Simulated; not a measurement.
Species: Pa IV. Configuration: [Rn] 5f2. All-electron calculation, Dirac Kohn-Sham, PBE, spin-unpolarised, spherical densities, finite nucleus; open shells fill j = l - 1/2 first; Fermi nuclear charge, rms radius 5.6995 fm. Program: a radial shooting solver on a logarithmic mesh with Libxc functionals. Some entries of the table are withheld. Estimate them.

orbital,occ.,eigenvalue (eV),<r> (bohr)
1s1/2,2,-112651.0,0.01388
2s1/2,2,-20970.95,0.05750
2p1/2,2,(1),0.04660
2p3/2,4,(2),0.05669
3s1/2,2,(3),0.1496
3p1/2,2,-4950.489,0.1406
3p3/2,4,-4117.781,0.1588
3d3/2,4,-3571.379,0.1370
3d5/2,6,-3401.397,0.1424
4s1/2,2,-1353.684,0.3258
4p1/2,2,-1200.590,0.3242
4p3/2,4,-984.7551,0.3605
4d3/2,4,-738.3278,0.3579
4d5/2,6,-698.4987,0.3688
4f5/2,6,-374.9832,0.3597
4f7/2,8,-364.7168,0.3651
5s1/2,2,-314.8045,0.6831
5p1/2,2,-255.8514,0.7118
5p3/2,4,-205.6673,0.7910
5d3/2,4,-119.0716,0.8917
5d5/2,6,-111.6713,0.9202
6s1/2,2,-67.3877,1.507
6p1/2,2,-50.3953,1.677
6p3/2,4,-41.9755,1.887
5f5/2,2,-24.3975,1.478
5f7/2,0,-23.6486,1.514

Answer. 
(1) 2p1/2 eigenvalue (eV): -20234.62
(2) 2p3/2 eigenvalue (eV): -16609.64
(3) 3s1/2 eigenvalue (eV): -5289.548

Run time: the calculation behind this needed 0.15 s of wall time on one thread (processor not recorded).
